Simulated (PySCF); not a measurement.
**C$_{7}$H$_{9}$N: calculation and literature**

Atoms are numbered as in `[NH2:1][CH2:2][c:3]1[cH:4][cH:5][cH:6][cH:7][cH:8]1`. Hydrogens are named by the atom that carries them.

PySCF 2.14 calculation with geometry from GFN2-xTB and PBE0/pcSseg-1 with gauge-including orbitals; equivalent nuclei averaged, a single conformation, relativity neglected, isolated molecule.

Reference values: estimated from measurements, as parent shift plus tabulated substituent increment (solution, not stated per compound (mostly CDCl3 or CCl4); Pretsch, Buehlmann, Badertscher, Structure Determination of Organic Compounds, 4th ed. (2009)).
```
atoms  quantity  reference  computed  computed, scaled
C5/C7     δ ¹³C      128.3     135.0             129.3
C4/C8     δ ¹³C      127.1     132.4             126.9
   C6     δ ¹³C      126.5     131.8             126.3
```

Computed shifts are σ(ref) − σ with the named reference compound (TMS for H and C) calculated as an isolated molecule at the same level. The measured values may be among those fitted. Shieldings were converted by linear fits to measured shifts (mostly CDCl3, TMS scale, for H and C): ¹³C (scatter 2.1 ppm rms, 2.3 ppm with the 13 outliers that the fit left out). A few per cent of atoms miss by over 2 rms, more outside the fitted compound classes.

How far are the unscaled ¹³C shifts from the references?

Results:

Mean signed difference +5.77 ppm, mean absolute 5.77 ppm over 3 comparisons; the largest is +6.7 ppm at C5/C7 (aromatic CH).

Timing: the PBE0/pcSseg-1 NMR shielding run behind this (17 atoms in its input) took 35 s (wall time) on one thread (processor not recorded).
